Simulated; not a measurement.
The same hydrolysis along the group F, Cl, Br.

Isolated molecules relaxed with PBE0-D4/def2-TZVP; ΔE leaves out vibrations. CCSD(T)/CBS is the MP2 limit (def2-TZVPP, def2-QZVPP) plus CCSD(T) − MP2 in def2-TZVPP, frozen cores. This one scheme is used for every species. Functionals use def2-TZVPP. For Br outer-core shells are correlated without core-valence functions, which leaves a few kJ/mol of doubt a bond. Scalar relativity is left out up to krypton. One conformer a species, not always the lowest.

| reaction | B97M-V (kcal/mol) | CCSD(T)/CBS(def2) (kcal/mol) |
| --- | --- | --- |
| `N=C(F)CO` + H₂O → `N=C(O)F` + CH₃OH | -0.8 | 3.2 |
| `N=C(Cl)CO` + H₂O → `N=C(O)Cl` + CH₃OH | 4.0 | 7.5 |
| `N=C(Br)CO` + H₂O → `N=C(O)Br` + CH₃OH | 10.8 | 14.1 |

Largest T1 diagnostic: 0.013, for `N=C(O)F`.

Wall-clock times of runs on species here: PBE0-D4/def2-TZVP vibrational analysis (8 runs), 0.8 s to 2.9 min each. They ran on 2 to 4 threads of Arm Neoverse V1 or Arm Neoverse V2 (where recorded). Some shared hosts; development build.
